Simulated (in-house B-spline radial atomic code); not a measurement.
Configurations of the thorium ion Th⁶⁺, with energies counted from [Xe] 4f14 5d10 6s2 (6p1/2)2 (6p3/2)2. Computed with a radial B-spline atomic code at the basis-set limit: Dirac-Hartree-Fock, average of each configuration as written, Fermi nucleus of rms radius 5.7848 fm. Energies include first-order Breit, QED and recoil terms.

Occupations are held fixed; configurations that lie above the ionisation limit could autoionise.

| configuration | E - E(ref) (eV) | highest orbital | its <r> (bohr) |
| --- | --- | --- | --- |
| [Xe] 4f14 5d10 6s2 (6p3/2)4 | 19.218 | 6p3/2 | 1.778 |
| [Xe] 4f14 5d10 6s2 (6p3/2)3 (9p1/2)1 | 82.624 | 9p1/2 | 7.418 |
| [Xe] 4f14 5d10 6s1 (6p1/2)2 (6p3/2)2 (10d5/2)1 | 99.782 | 10d5/2 | 11.97 |
| [Xe] 4f14 (5d3/2)4 (5d5/2)5 (5g7/2)1 6s2 (6p1/2)1 (6p3/2)3 | 141.83 | 5g7/2 | 3.587 |
| [Xe] 4f14 (5d3/2)3 (5d5/2)6 6s2 (6p3/2)4 (9p1/2)1 | 168 | 9p1/2 | 7.366 |
| [Kr] 4d10 4f14 5s2 (5p1/2)2 (5p3/2)3 5d10 6s2 (6p3/2)4 (9g7/2)1 | 274.74 | 9g7/2 | 15.04 |

Problem. Order these further configurations by energy, lowest first.
A. [Xe] (4f5/2)5 (4f7/2)8 5d10 6s2 (6p1/2)2 (6p3/2)2 (7d5/2)1
B. [Xe] 4f14 5d10 (5g9/2)1 6s1 (6p1/2)1 (6p3/2)3
C. [Xe] 4f14 (5d3/2)4 (5d5/2)5 6s2 (6p1/2)2 (6p3/2)2 (9d3/2)1
D. [Xe] (4f5/2)5 (4f7/2)8 5d10 6s2 (6p1/2)2 (6p3/2)2 (10g9/2)1
E. [Xe] 4f14 5d10 6s2 (6p1/2)1 (6p3/2)2 (6g9/2)1

Solution. E (72.057 eV), B (93.237 eV), C (143.67 eV), A (385.56 eV), D (411.63 eV).

Problem. How far above the reference does [Xe] 4f14 5d10 6s2 (6p1/2)1 (6p3/2)3 lie?

Solution. 9.0564 eV; its least bound orbital is 6p3/2 with <r> = 1.78 bohr.

Problem. How far above the reference does [Xe] 4f14 (5d3/2)4 (5d5/2)5 6s2 (6p1/2)1 (6p3/2)3 8s1 lie?

Solution. 138.23 eV; its least bound orbital is 8s1/2 with <r> = 4.654 bohr.

Cost: 14 timed runs behind this needed 1.4 to 2.1 s of wall time each (median 1.8 s), on one thread (processor not recorded).
